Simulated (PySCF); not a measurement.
Labels have come off several samples. The candidates:

A. 1,3,5-trifluorobenzene
B. `CN(C)c1ccccc1`
C. SMILES C=C/C=C(/F)CC1CCC1

Spectrum 1. ¹H NMR (300 MHz, computed): δ 6.88 (m, 3H). ¹³C{¹H} NMR (computed): δ 173.7 (C), 105.7 (CH).

Spectrum 2. ¹H NMR (300 MHz, computed): δ 6.60 (m, 1H), 6.08 (m, 1H), 5.43 (m, 1H), 5.31 (m, 1H), 2.72 (m, 1H), 2.39 (m, 2H), 2.20 (m, 2H), 1.99 (m, 1H), 1.84 (m, 1H), 1.67 (m, 2H). ¹³C{¹H} NMR (computed): δ 173.9 (C), 138.4 (CH), 122.0 (CH2), 117.8 (CH), 41.6 (CH2), 33.3 (CH), 27.7 (CH2), 16.4 (CH2).

Spectrum 3. ¹H NMR (300 MHz, computed): δ 7.52 (m, 2H), 6.97 (t, 1H), 6.69 (d, 2H), 3.05 (s, 6H). ¹³C{¹H} NMR (computed): δ 153.0 (C), 134.8 (CH), 121.1 (CH), 114.9 (CH), 42.6 (CH3).

[PySCF 2.14: PBE0/pcSseg-1 with gauge-including orbitals; GFN2-xTB structure; no solvent; fast rotation and ring inversion assumed for equivalent nuclei; one conformer; no relativistic terms]

Scale: ¹H (σref 31.72), ¹³C (σref 186.93) against TMS (reference shieldings calculated alike). Splittings of carbon signals by F and P are missing where no couplings were computed. Where no couplings were computed, multiplicities follow the n + 1 count of equivalent neighbours, and m marks all less simple cases (inequivalent or close neighbours, rings, F or P nearby). Shifts are as computed. Against solution values, carbons near 30 ppm lie about +3 ppm off and those near 130 ppm about +5 ppm. Of 1211 compounds with measured shifts, 218 miss one by over three times the rms of a fit or turn the order of signals round; such compounds aren't used in these exercises.

Task: Which spectrum belongs to which compound?

Result: 1–A, 2–C, 3–B.

- Spectrum 1 (A): 2 ¹³C signals; δC 173.7 is an aromatic carbon bearing fluorine; δH 6.88 is the hydrogen on an aromatic CH.
- Spectrum 2 (C): 8 ¹³C signals; δC 138.4 is an alkene CH; δC 122.0 is a terminal =CH2 carbon.
- Spectrum 3 (B): 5 ¹³C signals; δC 153.0 is an aromatic carbon bearing nitrogen; δC 134.8 is an aromatic CH.

Time and hardware: 3 timed runs behind this (PBE0/pcSseg-1 NMR shielding; inputs of 12 to 23 atoms) took 18 to 55 s of wall time each, on one thread (processor not recorded).
